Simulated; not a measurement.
Born–Oppenheimer molecular dynamics of H$_{6}$OSiZn (9 atoms, charge 0, multiplicity 1). It starts at the highest image of a converged band. Of that band: Neighbouring images differ by up to 2.3 eV, so the band resolves the path poorly. A vibrational analysis at the climbing image gives one clearly imaginary mode, 1577i cm⁻¹: a first-order saddle point.

The calculation used an electronic-structure code, RKS BHLYP-D4/def2-SVP.

```json
{"ensemble": "NVE (velocity Verlet)", "time step": "0.5 fs", "steps asked": "200", "starting velocities drawn for": "100 K", "seed": "7210"}
```

First frame:

```xyz
9
Properties=species:S:1:pos:R:3
Zn -1.026 0.111 -0.447
Si 1.401 -0.143 0.594
O -1.504 0.223 -2.154
H -0.491 -0.013 1.052
H -1.664 0.089 1.154
H 1.655 -0.425 2.032
H 2.107 1.116 0.244
H 1.968 -1.266 -0.195
H -2.446 0.310 -2.280
```

(1) How far do the bonds stretch over the last three quarters of this one trajectory? (Pairs bonded in most of those frames.)

Answers

(1) 
| bond | mean (Å) | spread (Å) | shortest | longest |
| --- | --- | --- | --- | --- |
| Zn1–Si2 | 2.345 | 0.142 | 2.17 | 2.63 |
| Zn1–O3 | 1.793 | 0.029 | 1.74 | 1.83 |
| Si2–H6 | 1.488 | 0.010 | 1.47 | 1.50 |
| Si2–H7 | 1.488 | 0.026 | 1.45 | 1.53 |
| Si2–H8 | 1.490 | 0.010 | 1.47 | 1.51 |
| O3–H9 | 0.953 | 0.001 | 0.95 | 0.95 |
| H4–H5 | 0.764 | 0.059 | 0.68 | 0.85 |

Mean temperature of the second half: 2188 K. The conserved energy stayed within 0.43 meV per atom of its start (net change 0.081 meV per atom), so the integration is sound. The kinetic energy rose, since the run started high on the potential surface and went downhill. It ends in pieces (H2 + H4OSiZn), so much of that is their flight and rotation, not heat. A run of 0.1 ps of so small a system gives no equilibrium averages. The orbitals stay closed-shell, which can raise the energy where a bond breaks towards radicals; this wasn't checked here.

The run took 5.5 min on 2 threads of Intel(R) Xeon(R) Platinum 8488C (Sapphire Rapids), with other jobs on the host, peak memory 0.23 GiB.
